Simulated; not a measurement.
Re2+, configuration [Kr] 4d10 4f14 5s1 5p6 5d5 6p1 (not the ground configuration). Calculated with a radial shooting solver on a logarithmic mesh with Libxc functionals: scalar-relativistic Kohn-Sham, PBE, spin-polarised, spherical densities, point nucleus; open shells are filled with parallel spins first (spin-orbit coupling, left out, can overturn this in heavy ions).

Normalised radial functions P(r) = r R(r), r in bohr:

r,5s down,5p up,6p up
0.001229,0.0809,0.0026,0.0009
0.001679,0.1010,0.0044,0.0016
0.002275,0.1234,0.0073,0.0026
0.003083,0.1478,0.0121,0.0044
0.004179,0.1718,0.0198,0.0072
0.005663,0.1912,0.0323,0.0117
0.007737,0.1989,0.0524,0.0189
0.01049,0.1840,0.0818,0.0296
0.01421,0.1348,0.1233,0.0445
0.01926,0.0421,0.1758,0.0635
0.0261,-0.0905,0.2311,0.0835
0.03537,-0.2313,0.2668,0.0964
0.04833,-0.3098,0.2428,0.0876
0.06549,-0.2291,0.1178,0.0422
0.08876,0.0403,-0.1076,-0.0393
0.1203,0.3591,-0.3311,-0.1198
0.163,0.4151,-0.3497,-0.1252
0.2227,-0.0059,-0.0186,-0.0038
0.3019,-0.5518,0.4365,0.1594
0.4091,-0.5441,0.5279,0.1830
0.5544,0.1951,0.0203,-0.0148
0.7514,0.9924,-0.7078,-0.2682
1.027,1.1471,-1.0728,-0.3075
1.391,0.7240,-0.8753,-0.0304
1.886,0.2704,-0.4470,0.3818
2.555,0.0570,-0.1398,0.6392
3.463,0.0058,-0.0242,0.5863
4.731,0.0002,-0.0018,0.3252
6.412,0.0000,-0.0001,0.1059
8.69,0.0000,0.0000,0.0168

5s down (empty): eigenvalue -106.90 eV, 4 radial nodes at r = 0.0214, 0.0855, 0.222, 0.519 bohr, <r> = 1.02 bohr, 90 % of the charge inside 1.46 bohr. 5p up: eigenvalue -71.955 eV, 3 radial nodes at r = 0.0777, 0.225, 0.559 bohr, <r> = 1.19 bohr, 90 % of the charge inside 1.73 bohr. 6p up: eigenvalue -15.895 eV, 4 radial nodes at r = 0.0776, 0.224, 0.545, 1.42 bohr, <r> = 3.16 bohr, 90 % of the charge inside 4.57 bohr.

Time and hardware: the run behind this needed 0.32 s on one thread of Arm Neoverse V2. The host was shared with other jobs, which can slow a run.
